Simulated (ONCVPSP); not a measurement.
**Rn, ONCV: configuration errors across variants**

ONCVPSP 4.0.1 input, shortened (lines: element, Z, core and valence counts, functional; n l f; lmax; l rc ep ncon nbas qcut; lloc lpopt rc5 dvloc0; l nproj debl; icmod fcfact rcfact), PBE, scalar-relativistic:

```
  Rn 86.00   10    5        4      upf
    1    0    2.00
    2    0    2.00
    2    1    6.00
    3    0    2.00
    3    1    6.00
    3    2   10.00
    4    0    2.00
    4    1    6.00
    4    2   10.00
    4    3   14.00
    5    0    2.00
    5    1    6.00
    5    2   10.00
    6    0    2.00
    6    1    6.00
    2
    0    1.30    0.00    4    7    9.60
    1    1.40    0.00    3    6   11.50
    2    1.05    0.00    3    6   10.30
    2    5    1.05    0.00
    0    2    2.70
    1    2    3.90
    2    0    2.00
    0    0.00    0.00
```

All-electron excitation energies from the reference (eV): (1) 5s2 5p6 5d10 6s2 6p5 11.750; (2) 5s2 5p6 5d10 6s2 6p4 32.133; (3) 5s2 5p6 5d10 6s2 6p3 61.839; (4) 5s2 5p5 5d10 6s2 6p6 135.827.

2 further variants failed, have other tests or another functional or relativity, and are left out.

A true bound ghost makes a file unfit for plane-wave use even where its test errors are small: the radial tests pick states by their node count and pass the ghost by.

Errors AE − PS in meV (a dash: test not solved or not reliable):

```tsv
change	(1)	(2)	(3)	(4)	bound ghosts	GHOST(+) flags above zero
base	-4.5	-14	-29	-238	none	p
d: qcut 10.1	-4.6	-14	-29	-237	none	p
core correction Teter function, fcfact 3.25, rcfact 1.1	-4.5	-14	-30	-242	none	p
d: nproj 1; local potential polynomial inside 0.80 bohr (lpopt 5, dvloc0 0 Ha)	-5.4	-15	-31	-219	s	none
all radii scaled by about 1.18 (s 1.54, p 1.66, d 1.24 bohr)	-5.8	-17	-33	-302	none	none
p: rc 1.56	-5.6	-16	-33	-291	none	none
```

(1) Give the same row for: s: qcut 12.3; p: qcut 14.8; d: qcut 13.2.

Answers

(1) -5.8, -16, -32, -221; bound ghosts: none; GHOST(+) flags above zero: none.

Cost: 7 timed runs behind this needed 3.5 to 3.7 s of wall time each (median 3.6 s), on one thread (processor not recorded).
